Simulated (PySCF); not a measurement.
Highest harmonic wavenumber (cm⁻¹) of eight halogen compounds: PBE-D3(BJ) beside B3LYP-D3(BJ), computed with PySCF for isolated molecules in the bases named; differences from unrounded values. The eight are the first of their class met in an unordered collection, after screening for sound electronic states; none was chosen by its value. Each level has its own optimised geometry.

```csv
molecule,basis,B3LYP-D3(BJ),PBE-D3(BJ),difference
"5-fluorocyclopenta-1,3-diene (C5H5F), SMILES FC1C=CC=C1",def2-SVP,3239,3177,-62
"C₄H₂ClF, SMILES C#C/C=C(\F)Cl",def2-SVP,3471,3408,-63
"1,1-dichlorobuta-1,2-diene (C₄H₄Cl₂), SMILES CC=C=C(Cl)Cl",def2-SVP,3144,3092,-52
"C₅H₄F₂, SMILES FC1=C(F)CC=C1",def2-SVP,3241,3178,-63
"C₃H₃ClF₂, SMILES C/C(=C(\F)Cl)F",def2-SVP,3163,3106,-57
"(Z)-2-chloro-3-fluorobut-2-ene (C4H6ClF), SMILES C/C(F)=C(\C)Cl",def2-SVP,3170,3109,-61
"2,3,3,3-tetrafluoropropene (C3H2F4), SMILES C=C(F)C(F)(F)F",def2-SVP,3293,3232,-61
"C4H4Cl2, SMILES C(#C)CC(Cl)Cl",def2-SVP,3471,3408,-63
```

PBE-D3(BJ) lies below B3LYP-D3(BJ) in 8 and above it in 0 of the eight; the mean signed difference is -60 and the largest -63 cm⁻¹.
